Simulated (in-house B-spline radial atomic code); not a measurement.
Ionisation energies with and without relativity, with size and susceptibility from the Dirac run. Dirac energy differences include first-order Breit, QED and recoil terms. NIST's values go from ground level to ground level; the uncertainty of those that are theory runs from under 0.1 % in few-electron ions to several per cent in heavy many-electron ones. Computed with an all-electron radial atomic-structure program (B-spline basis): non-relativistic Hartree-Fock and Dirac-Hartree-Fock, averages of the configuration (point nuclei without relativity, finite nuclei with it).

Some pairs differ by more than the removed electron.

```csv
ion,configuration,configuration after,ionisation non-relativistic (eV),ionisation Dirac Breit and QED (eV),tabulated value (eV),tabulated kind,radius at density 0.001 (bohr),diamagnetic susceptibility (10⁻⁶ cm³/mol)
Si,[Ne] 3s2 3p2,[Ne] 3s2 3p1,7.115,7.104,8.15168,measured,4.464,-25.921
Mn,[Ar] 3d5 4s2,[Ar] 3d5 4s1,6.562,6.636,7.434038,measured,4.65,-33.709
Br,[Ar] 3d10 4s2 4p5,[Ar] 3d10 4s2 4p4,11.565,11.531,11.81381,measured,4.149,-31.76
Nb,[Kr] 4d4 5s1,[Kr] 4d4,5.176,5.420,6.75885,measured,4.82,-48.096
Cs,[Xe] 6s1,[Kr] 4d10 5s2 5p6,3.356,3.475,3.893906,measured,4.627,-74.134
Ce,[Xe] 4f1 5d1 6s2,[Xe] 4f1 5d2,4.007,5.082,5.5386,measured,5.506,-78.096
Nd,[Xe] 4f4 6s2,[Xe] 4f4 6s1,4.357,4.562,5.525,measured,5.429,-74.551
Pt,[Xe] 4f14 5d9 6s1,[Xe] 4f14 5d9,5.833,7.450,8.95883,measured,4.362,-48.563
U,[Rn] 5f3 6d1 7s2,[Rn] 5f3 7s2,-,4.511,6.19405,measured,5.464,-86.526
Db,[Rn] 5f14 6d3 7s2,[Rn] 5f14 6d2 7s2,8.605,5.425,6.8,tabulated theory,4.954,-69.823
```

Time and hardware: 39 timed runs behind this needed 0.04 to 3.4 s of wall time each (median 0.85 s), on one thread (processor not recorded).
